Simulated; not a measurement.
Values are calculated unless marked as measured or tabulated.
All-electron atom: the curium ion Cm8+ in [Rn] 5f1 6d1 (not the ground configuration).

Code: a radial shooting solver on a logarithmic mesh with Libxc functionals. Model: scalar-relativistic Kohn-Sham, PBE, spin-polarised, spherical densities, point nucleus; open shells are filled with parallel spins first (spin-orbit coupling, left out, can overturn this in heavy ions).

Energy parts (hartree):
| part | energy |
|---|---|
| total | -31209.6526 |
| kinetic | 37502.1978 |
| electron-nucleus | -79304.1699 |
| Hartree | 11096.9909 |
| exchange-correlation | -504.6715 |

Orbitals (lengths in bohr, moments of r in powers of bohr; <r^-3> diverges for s and p1/2; r(max) is where P^2 peaks):
[
 {"orbital": "1s up", "occ.": "1", "eigenvalue (hartree)": "-4744.953", "<r^4>": "1.547e-07", "<r^-3>": "-", "<1/r>": "133.4", "r(max)": "0.007486"},
 {"orbital": "1s down", "occ.": "1", "eigenvalue (hartree)": "-4744.953", "<r^4>": "1.547e-07", "<r^-3>": "-", "<1/r>": "133.4", "r(max)": "0.007486"},
 {"orbital": "2s up", "occ.": "1", "eigenvalue (hartree)": "-905.9876", "<r^4>": "0.00002075", "<r^-3>": "-", "<1/r>": "31.43", "r(max)": "0.04511"},
 {"orbital": "2s down", "occ.": "1", "eigenvalue (hartree)": "-905.9856", "<r^4>": "0.00002075", "<r^-3>": "-", "<1/r>": "31.43", "r(max)": "0.04511"},
 {"orbital": "2p up", "occ.": "3", "eigenvalue (hartree)": "-740.7727", "<r^4>": "0.00001986", "<r^-3>": "57110", "<1/r>": "25.51", "r(max)": "0.03909"},
 {"orbital": "2p down", "occ.": "3", "eigenvalue (hartree)": "-740.7710", "<r^4>": "0.00001986", "<r^-3>": "57110", "<1/r>": "25.51", "r(max)": "0.03909"},
 {"orbital": "3s up", "occ.": "1", "eigenvalue (hartree)": "-235.7074", "<r^4>": "0.0007306", "<r^-3>": "-", "<1/r>": "11.53", "r(max)": "0.1281"},
 {"orbital": "3s down", "occ.": "1", "eigenvalue (hartree)": "-235.7003", "<r^4>": "0.0007306", "<r^-3>": "-", "<1/r>": "11.53", "r(max)": "0.1281"},
 {"orbital": "3p up", "occ.": "3", "eigenvalue (hartree)": "-190.3546", "<r^4>": "0.0009045", "<r^-3>": "14090", "<1/r>": "9.879", "r(max)": "0.1321"},
 {"orbital": "3p down", "occ.": "3", "eigenvalue (hartree)": "-190.3471", "<r^4>": "0.0009044", "<r^-3>": "14090", "<1/r>": "9.879", "r(max)": "0.1321"},
 {"orbital": "3d up", "occ.": "5", "eigenvalue (hartree)": "-153.8172", "<r^4>": "0.0007025", "<r^-3>": "1501", "<1/r>": "9.117", "r(max)": "0.1082"},
 {"orbital": "3d down", "occ.": "5", "eigenvalue (hartree)": "-153.8107", "<r^4>": "0.0007025", "<r^-3>": "1501", "<1/r>": "9.117", "r(max)": "0.1082"},
 {"orbital": "4s up", "occ.": "1", "eigenvalue (hartree)": "-65.29036", "<r^4>": "0.01442", "<r^-3>": "-", "<1/r>": "5.043", "r(max)": "0.2845"},
 {"orbital": "4s down", "occ.": "1", "eigenvalue (hartree)": "-65.28488", "<r^4>": "0.01442", "<r^-3>": "-", "<1/r>": "5.043", "r(max)": "0.2845"},
 {"orbital": "4p up", "occ.": "3", "eigenvalue (hartree)": "-50.50707", "<r^4>": "0.02052", "<r^-3>": "3795", "<1/r>": "4.379", "r(max)": "0.3064"},
 {"orbital": "4p down", "occ.": "3", "eigenvalue (hartree)": "-50.50236", "<r^4>": "0.02051", "<r^-3>": "3795", "<1/r>": "4.378", "r(max)": "0.3064"},
 {"orbital": "4d up", "occ.": "5", "eigenvalue (hartree)": "-36.60912", "<r^4>": "0.02540", "<r^-3>": "372.0", "<1/r>": "3.955", "r(max)": "0.3090"},
 {"orbital": "4d down", "occ.": "5", "eigenvalue (hartree)": "-36.60369", "<r^4>": "0.02539", "<r^-3>": "371.9", "<1/r>": "3.955", "r(max)": "0.3090"},
 {"orbital": "4f up", "occ.": "7", "eigenvalue (hartree)": "-22.22083", "<r^4>": "0.02710", "<r^-3>": "84.81", "<1/r>": "3.618", "r(max)": "0.2660"},
 {"orbital": "4f down", "occ.": "7", "eigenvalue (hartree)": "-22.21301", "<r^4>": "0.02707", "<r^-3>": "84.81", "<1/r>": "3.618", "r(max)": "0.2660"},
 {"orbital": "5s up", "occ.": "1", "eigenvalue (hartree)": "-18.58774", "<r^4>": "0.2389", "<r^-3>": "-", "<1/r>": "2.319", "r(max)": "0.5836"},
 {"orbital": "5s down", "occ.": "1", "eigenvalue (hartree)": "-18.56262", "<r^4>": "0.2385", "<r^-3>": "-", "<1/r>": "2.321", "r(max)": "0.5834"},
 {"orbital": "5p up", "occ.": "3", "eigenvalue (hartree)": "-13.86797", "<r^4>": "0.3883", "<r^-3>": "966.3", "<1/r>": "1.997", "r(max)": "0.6495"},
 {"orbital": "5p down", "occ.": "3", "eigenvalue (hartree)": "-13.83760", "<r^4>": "0.3874", "<r^-3>": "968.0", "<1/r>": "1.999", "r(max)": "0.6493"},
 {"orbital": "5d up", "occ.": "5", "eigenvalue (hartree)": "-9.11889", "<r^4>": "0.6985", "<r^-3>": "81.63", "<1/r>": "1.699", "r(max)": "0.7230"},
 {"orbital": "5d down", "occ.": "5", "eigenvalue (hartree)": "-9.08436", "<r^4>": "0.6963", "<r^-3>": "81.80", "<1/r>": "1.700", "r(max)": "0.7226"},
 {"orbital": "5f up", "occ.": "1", "eigenvalue (hartree)": "-4.60182", "<r^4>": "2.078", "<r^-3>": "12.33", "<1/r>": "1.297", "r(max)": "0.8561"},
 {"orbital": "5f down", "occ.": "0", "eigenvalue (hartree)": "-4.56194", "<r^4>": "2.066", "<r^-3>": "12.38", "<1/r>": "1.299", "r(max)": "0.8553"},
 {"orbital": "6s up", "occ.": "1", "eigenvalue (hartree)": "-6.15228", "<r^4>": "3.870", "<r^-3>": "-", "<1/r>": "1.089", "r(max)": "1.175"},
 {"orbital": "6s down", "occ.": "1", "eigenvalue (hartree)": "-6.10900", "<r^4>": "3.858", "<r^-3>": "-", "<1/r>": "1.090", "r(max)": "1.174"},
 {"orbital": "6p up", "occ.": "3", "eigenvalue (hartree)": "-4.75191", "<r^4>": "7.023", "<r^-3>": "228.8", "<1/r>": "0.9204", "r(max)": "1.355"},
 {"orbital": "6p down", "occ.": "3", "eigenvalue (hartree)": "-4.70553", "<r^4>": "7.028", "<r^-3>": "229.5", "<1/r>": "0.9212", "r(max)": "1.353"},
 {"orbital": "6d up", "occ.": "1", "eigenvalue (hartree)": "-3.32002", "<r^4>": "15.96", "<r^-3>": "17.24", "<1/r>": "0.7439", "r(max)": "1.637"},
 {"orbital": "6d down", "occ.": "0", "eigenvalue (hartree)": "-3.27428", "<r^4>": "16.13", "<r^-3>": "17.16", "<1/r>": "0.7422", "r(max)": "1.637"},
 {"orbital": "6f up", "occ.": "0", "eigenvalue (hartree)": "-2.06452", "<r^4>": "58.08", "<r^-3>": "2.537", "<1/r>": "0.5442", "r(max)": "2.268"},
 {"orbital": "6f down", "occ.": "0", "eigenvalue (hartree)": "-2.02837", "<r^4>": "58.88", "<r^-3>": "2.493", "<1/r>": "0.5409", "r(max)": "2.281"},
 {"orbital": "7s up", "occ.": "0", "eigenvalue (hartree)": "-2.85187", "<r^4>": "45.44", "<r^-3>": "-", "<1/r>": "0.5728", "r(max)": "2.267"},
 {"orbital": "7s down", "occ.": "0", "eigenvalue (hartree)": "-2.81728", "<r^4>": "45.66", "<r^-3>": "-", "<1/r>": "0.5705", "r(max)": "2.273"},
 {"orbital": "7p up", "occ.": "0", "eigenvalue (hartree)": "-2.35571", "<r^4>": "78.72", "<r^-3>": "75.17", "<1/r>": "0.4954", "r(max)": "2.626"},
 {"orbital": "7p down", "occ.": "0", "eigenvalue (hartree)": "-2.32363", "<r^4>": "78.85", "<r^-3>": "75.15", "<1/r>": "0.4955", "r(max)": "2.622"}
]

The highest occupied level is 6d up at -90.342 eV. The configuration is held as typed, so some empty levels lie below it. The density falls to 0.001 e/bohr^3 at r = 3.01 bohr.

The calculation behind this took 0.39 s of wall time on one thread (processor not recorded).
